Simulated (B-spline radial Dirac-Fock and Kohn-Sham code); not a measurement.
## Elastic scattering of 99.5 keV electrons by atomic plutonium

Calculated with a radial atomic solver, using relativistic (Dirac) partial waves in the static field of the Dirac-Fock atom with Furness-McCarthy exchange, without polarisation or absorption potentials.

The run's input, task.json:

```json
{"items": [{
  "Z": 94,
  "q": 0,
  "cfg": [[1, 0, 2], [2, 0, 2], [2, 1, 6], [3, 0, 2], [3, 1, 6], [3, 2, 10], [4, 0, 2], [4, 1, 6], [4, 2, 10], [4, 3, 14], [5, 0, 2], [5, 1, 6], [5, 2, 10], [5, 3, 6], [6, 0, 2], [6, 1, 6], [7, 0, 2]],
  "A": 244,
  "rrms": 5.8948,
  "do": "elastic",
  "energies": [[99500.0, 0]],
  "theta": [5, 10, 15, 20, 25, 30, 35, 40, 45, 50, 55, 60, 65, 70, 75, 80, 85, 90, 95, 100, 105, 110, 115, 120, 125, 130, 135, 140, 145, 150, 155, 160, 165, 170, 175]
}]}
```

Launch: `python xray2_run.py task.json out`

```
θ (°)  dσ/dΩ (a₀²/sr)  Sherman function
    5            3.24             0.000
   10           0.349             0.000
   15          0.0912             0.001
   20          0.0331             0.006
   25          0.0150             0.016
   30         0.00791             0.031
   35         0.00463             0.047
   40         0.00295             0.060
   45         0.00201             0.065
   50         0.00146             0.059
   55         0.00111             0.040
   60        0.000873             0.009
   65        0.000710            -0.033
   70        0.000592            -0.083
   75        0.000504            -0.139
   80        0.000436            -0.198
   85        0.000382            -0.258
   90        0.000339            -0.315
   95        0.000304            -0.369
  100        0.000276            -0.417
  105        0.000252            -0.458
  110        0.000233            -0.490
  115        0.000217            -0.512
  120        0.000203            -0.524
  125        0.000191            -0.525
  130        0.000182            -0.515
  135        0.000174            -0.496
  140        0.000167            -0.467
  145        0.000162            -0.428
  150        0.000157            -0.382
  155        0.000154            -0.329
  160        0.000151            -0.270
  165        0.000149            -0.207
  170        0.000147            -0.140
  175        0.000146            -0.071
```

The total elastic cross section is 1.10 a₀², the first transport cross section 0.00709 a₀² and the second, weighted with (3/2) sin²θ, 0.0149 a₀². The mean deflection is ⟨1 − cos θ⟩ = 0.00643, and 0.12 % of the collisions scatter beyond 90°.
